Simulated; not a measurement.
Program: an electronic-structure code.

Input file:

```yaml
crystal:
  lattice:
    - [9.864, 0.0, 0.0]
    - [-4.932, 8.542475, 0.0]
    - [0.0, 0.0, 12.0]
  atoms:
    - { symbol: C, position: [-0.01505727, -0.02368602, 0.13634554] }
    - { symbol: C, position: [0.14862199, 0.0627082, 0.1107871] }
    - { symbol: C, position: [-0.02368818, 0.22420357, 0.11576053] }
    - { symbol: C, position: [0.14794748, 0.3105323, 0.10839464] }
    - { symbol: C, position: [-0.03041489, 0.46698541, 0.07819285] }
    - { symbol: C, position: [0.13810601, 0.55333436, 0.07761425] }
    - { symbol: C, position: [-0.0170921, 0.73545387, 0.09308935] }
    - { symbol: C, position: [0.15688843, 0.81755776, 0.08079576] }
    - { symbol: C, position: [0.22594789, -0.02436871, 0.08933058] }
    - { symbol: C, position: [0.40146819, 0.06266851, 0.09101829] }
    - { symbol: C, position: [0.23300497, 0.22573206, 0.10178065] }
    - { symbol: C, position: [0.39648146, 0.30642881, 0.08336769] }
    - { symbol: C, position: [0.22787388, 0.47028851, 0.09943069] }
    - { symbol: C, position: [0.3906586, 0.55299778, 0.09184636] }
    - { symbol: C, position: [0.22669751, 0.71973425, 0.07358967] }
    - { symbol: C, position: [0.3987355, 0.80643563, 0.08844555] }
    - { symbol: C, position: [0.47665256, -0.02596999, 0.10153349] }
    - { symbol: C, position: [0.64091702, 0.05297048, 0.10936384] }
    - { symbol: C, position: [0.47691218, 0.22095491, 0.09495362] }
    - { symbol: C, position: [0.64132187, 0.30742842, 0.08840691] }
    - { symbol: C, position: [0.4808459, 0.47671705, 0.08758828] }
    - { symbol: C, position: [0.64816617, 0.55940051, 0.10396149] }
    - { symbol: C, position: [0.48229237, 0.72048491, 0.09685527] }
    - { symbol: C, position: [0.64307314, 0.8002777, 0.09306367] }
    - { symbol: C, position: [0.72270022, -0.03054606, 0.09441413] }
    - { symbol: C, position: [0.88849646, 0.05378536, 0.12671568] }
    - { symbol: C, position: [0.71901224, 0.21882485, 0.10501534] }
    - { symbol: C, position: [0.88724452, 0.30768702, 0.09675982] }
    - { symbol: C, position: [0.73453915, 0.47569735, 0.0993591] }
    - { symbol: C, position: [0.90785712, 0.56527484, 0.09259878] }
    - { symbol: C, position: [0.73400509, 0.72489575, 0.11146714] }
    - { symbol: C, position: [0.90283389, 0.81339666, 0.11981956] }
basis:
  ecutwfc: 420.0
kpoints:
  mp_grid: { grid: [1, 1, 1] }
hamiltonian:
  xc: pbe
  dispersion: d3bj
  pseudopotentials: { kind: paw, paw: { folder: soft_1 } }
scf:
  occupations: { method: fermi_dirac, width: 0.02 }
  lower_state_search: "off"
  max_iter: 3
md:
  timestep: 1
  n_steps: 25
  ensemble: nvt_nose_hoover
  temperature: 1350.0
  initial_velocities: maxwell_boltzmann
  seed: 28500
  nose_hoover: { tau: 200.0, chain_length: 5 }
```

Command:

```bash
$ dft run input.yaml --threads 1 --pin off --max-ram 3072MiB --backend cpu --events-out ev --progress --plain --runs-dir out
```

Question: What does the program answer?

Answer: The run did not converge.

```
[...]
Error: did not converge after 3 iterations: dr2 = 4.62e-1 (threshold 3.20e-8), under the density mixer `msr1`, which `scf.mixing.algorithm: auto` chose by the deck's other keys (type `scf.mixing.algorithm: msr1` to keep it); raise `scf.max_iter`, which need not help a stalled SCF, or adjust the mixing (`scf.mixing`) or, under a smearing, its width (`scf.occupations.width`, in either direction: another width is another result); this run sums exchange and correlation on more points than the dense …
```

Cost: the run behind this (32 atoms in its input, 3 SCF iterations) lasted 5.6 s of wall time on one thread of Arm Neoverse V2, with a peak memory of 0.66 GiB. The host was shared, so the time is rough. The program was a development build.
